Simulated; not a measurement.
Species: Bh I. Configuration: [Rn] 5f14 6d5 7s2 (the NIST ground configuration). Calculated with a radial shooting solver on a logarithmic mesh with Libxc functionals: scalar-relativistic Kohn-Sham, PBEsol, spin-polarised, spherical densities, finite nucleus; open shells are filled with parallel spins first (spin-orbit coupling, left out, can overturn this in heavy ions); Fermi nuclear charge, rms radius 5.97 fm (estimated from 0.836 A^(1/3) + 0.57 fm).

Unscreened Slater integrals over Kohn-Sham orbitals (eV). They are taken over the spin-up orbitals.

| integral | value |
|---|---|
| F0(6d,6d) | 11.400 |
| F2(6d,6d) | 5.8847 |
| F4(6d,6d) | 3.8642 |
| F0(6d,7s) | 9.6455 |
| G2(6d,7s) | 3.7218 |
| F0(6d,5f) | 14.614 |
| F2(6d,5f) | 4.0226 |
| F4(6d,5f) | 1.9580 |
| G1(6d,5f) | 1.5493 |
| G3(6d,5f) | 1.2956 |
| G5(6d,5f) | 1.0162 |
| F0(6d,6p) | 13.632 |
| F2(6d,6p) | 6.2654 |
| G1(6d,6p) | 6.7614 |
| G3(6d,6p) | 4.2193 |
| F0(7s,7s) | 8.7085 |
| F0(7s,5f) | 11.162 |
| G3(7s,5f) | 0.47167 |
| F0(7s,6p) | 10.684 |
| G1(7s,6p) | 1.1678 |
| F0(5f,5f) | 29.560 |
| F2(5f,5f) | 14.904 |
| F4(5f,5f) | 9.8569 |
| F6(5f,5f) | 7.2912 |
| F0(5f,6p) | 21.393 |
| F2(5f,6p) | 8.7666 |
| G2(5f,6p) | 4.7026 |
| G4(5f,6p) | 3.6323 |
| F0(6p,6p) | 18.313 |
| F2(6p,6p) | 10.016 |

Derived for the open shells (J is the average intra-shell exchange parameter used in DFT+U). 6d: Racah B = F2/49 - 5 F4/441 = 0.07628 eV, C = 35 F4/441 = 0.3067 eV, C/B = 4.02, F4/F2 = 0.657, J = (F2 + F4)/14 = 0.6964 eV.

The run behind this took 0.4 s of wall time on one thread (processor not recorded).
